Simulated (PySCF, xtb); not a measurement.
Ga(H)2(Cl)(NH3) (ClGaH5N), SMILES N.[Cl][GaH2] (of its parts, which are bonded in the computed structure), neutral, multiplicity 1.

Harmonic wavenumbers (cm⁻¹) from GFN2-xTB in xtb at its own minimum, in rising order: 96, 97, 268, 272, 365, 400, 426, 498, 565, 720, 1222, 1479, 1484, 1703, 1712, 3338, 3346, 3369.

What does PBE0-D3(BJ)/def2-SVP (PySCF) give at its own minimum? (Estimate from the structure and the level; the computed values follow.)

86, 145, 346, 382, 395, 511, 590, 673, 713, 753, 1184, 1610, 1628, 1974, 1978, 3485, 3614, 3642. Paired by order, the mean absolute difference is 136 cm⁻¹ and the zero-point energies are 30.5 and 33.9 kcal/mol.
